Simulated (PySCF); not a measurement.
Isomers of C5H14AlN, mass 115.094 u with the commonest isotopes. Theory: PySCF, PBE0-D3(BJ)/def2-SVP geometry optimisation, gas phase. One conformer each, none proved a minimum here; rigid rotors.

Question: Order these by rotational constant A, largest first.
A. `[CH3:1][N@@H+:2]([AlH3-:3])[CH:4]1[CH2:5][CH2:6][CH2:7]1` with C1–N2–C4–C5 169°, N2–C4–C5–C6 -143°, C4–C5–C6–C7 20°, C5–C6–C7–C4 -20°, N2–C4–C7–C6 142°
B. `[CH2:1]=[CH:2][AlH2-:3][N+:4]([CH3:5])([CH3:6])[CH3:7]` with C1–C2–Al3–N4 178°
C. `[CH3:1][N+:2]1([CH3:3])[CH2:4][CH2:5][CH2:6][AlH2-:7]1` with C1–N2–C4–C5 163°, N2–C4–C5–C6 -53°, C4–C5–C6–Al7 32°, C5–C6–Al7–N2 -7°
D. `[CH3:1][CH2:2][CH2:3][AlH:4][N:5]([CH3:6])[CH3:7]` with C1–C2–C3–Al4 -179°, C2–C3–Al4–N5 69°

Answer: D (4242 MHz), B (3625 MHz), A (3554 MHz), C (2777 MHz).

Question: Order these by rotational constant B, smallest first.
A. `[CH3:1][CH2:2][CH2:3][AlH:4][N:5]([CH3:6])[CH3:7]` with C1–C2–C3–Al4 -179°, C2–C3–Al4–N5 69°
B. `[CH3:1][N@@H+:2]([AlH3-:3])[CH:4]1[CH2:5][CH2:6][CH2:7]1` with C1–N2–C4–C5 169°, N2–C4–C5–C6 -143°, C4–C5–C6–C7 20°, C5–C6–C7–C4 -20°, N2–C4–C7–C6 142°
C. `[CH2:1]=[CH:2][AlH2-:3][N+:4]([CH3:5])([CH3:6])[CH3:7]` with C1–C2–Al3–N4 178°
D. `[CH3:1][N+:2]1([CH3:3])[CH2:4][CH2:5][CH2:6][AlH2-:7]1` with C1–N2–C4–C5 163°, N2–C4–C5–C6 -53°, C4–C5–C6–Al7 32°, C5–C6–Al7–N2 -7°
E. `[CH2:1]=[CH:2][CH2:3][N+:4]([CH3:5])([CH3:6])[AlH3-:7]` with C1–C2–C3–N4 -115°, C2–C3–N4–C5 63°

Answer: A (932.9 MHz), C (1183 MHz), E (1211 MHz), B (1355 MHz), D (1947 MHz).

Question: Order these by radius of gyration √(Σ m r²/M), smallest first.
A. `[CH3:1][N+:2]1([CH3:3])[CH2:4][CH2:5][CH2:6][AlH2-:7]1` with C1–N2–C4–C5 163°, N2–C4–C5–C6 -53°, C4–C5–C6–Al7 32°, C5–C6–Al7–N2 -7°
B. `[CH3:1][CH2:2][CH2:3][AlH:4][N:5]([CH3:6])[CH3:7]` with C1–C2–C3–Al4 -179°, C2–C3–Al4–N5 69°
C. `[CH2:1]=[CH:2][AlH2-:3][N+:4]([CH3:5])([CH3:6])[CH3:7]` with C1–C2–Al3–N4 178°
D. `[CH2:1]=[CH:2][CH2:3][N+:4]([CH3:5])([CH3:6])[AlH3-:7]` with C1–C2–C3–N4 -115°, C2–C3–N4–C5 63°

Answer: A (1.825 Å), D (2.079 Å), C (2.108 Å), B (2.358 Å).

| SMILES | point group | Ia (u·Å²) | Ib (u·Å²) | Ic (u·Å²) | κ | μa (D) | μb (D) | μc (D) |
| --- | --- | --- | --- | --- | --- | --- | --- | --- |
| C=[CH][AlH2-][N+](C)(C)C | – | 139.43 | 427.27 | 455.97 | -0.94 | 4.40 | 2.96 | 0.02 |
| CC[CH2][AlH][N](C)C | C1 | 119.14 | 541.75 | 619.06 | -0.93 | 0.02 | 0.85 | 0.18 |
| C=CC[N+](C)(C)[AlH3-] | C1 | 141.53 | 417.20 | 435.86 | -0.96 | 4.92 | 2.52 | 0.43 |
| C[N+]1(C)CC[CH2][AlH2-]1 | C1 | 181.99 | 259.63 | 325.07 | -0.36 | 2.91 | 3.49 | 0.06 |
| C[N@@H+]([AlH3-])C1CCC1 | C1 | 142.22 | 372.96 | 481.16 | -0.76 | 4.58 | 3.24 | 0.90 |

Time and hardware: 5 timed runs behind this (PBE0-D3(BJ)/def2-SVP geometry optimisation; inputs of 21 atoms) took 63 s to 3.8 min of wall time each (median 2.4 min), on one thread of various Arm Neoverse and Intel Xeon processors (where recorded). Some hosts were shared with other jobs, which can slow a run.
